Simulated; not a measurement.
`[OH][Al]([GaH2])[CH2]F`. Charge 0, multiplicity 1.

```xyz
10

O     1.6086   -1.2706   -0.9441
Al    0.4090   -0.2816   -0.2552
Ga    0.2157    2.1081   -0.9988
C    -0.8253   -1.0157    1.1230
F    -1.6918    0.0301    1.4951
H     1.7695   -2.1892   -0.7357
H    -0.7061    2.5481   -2.2018
H     0.9928    3.2825   -0.2865
H    -1.4482   -1.8466    0.7700
H    -0.3242   -1.3651    2.0340
```

(1) List the harmonic frequencies (cm⁻¹, unscaled) at PBE0-D4/def2-TZVP. (Best estimate.)

(2) Is this a minimum?

(3) Give the ideal-gas thermochemistry at 298.15 K and 1 bar (rigid rotor, harmonic oscillator; point group Cs, symmetry number 1).

Answers

(1) The calculation gave: 44, 57, 114, 139, 152, 252, 300, 333, 372, 534, 557, 602, 655, 761, 851, 1010, 1232, 1260, 1451, 1928, 1931, 3021, 3070, 3956.

(2) Yes, all 24 modes are real.

(3) Zero-point energy 147.0 kJ/mol; H(298) − E = 173.2 kJ/mol; entropy 402.2 J/(mol·K), of which translation 171.2, rotation 121.1, vibration 109.8; G(298) − E = 53.3 kJ/mol. Modes under 100 cm⁻¹ are hindered rotations or soft bends, so the harmonic entropy is rough.

Wall-clock times of runs on this molecule (10 atoms): PBE0-D4/def2-TZVP relaxation, 94 s; PBE0-D4/def2-TZVP vibrational analysis, 3.2 min. They ran on 4 threads of Arm Neoverse V2. The hosts were shared with other jobs. The program was a development build.
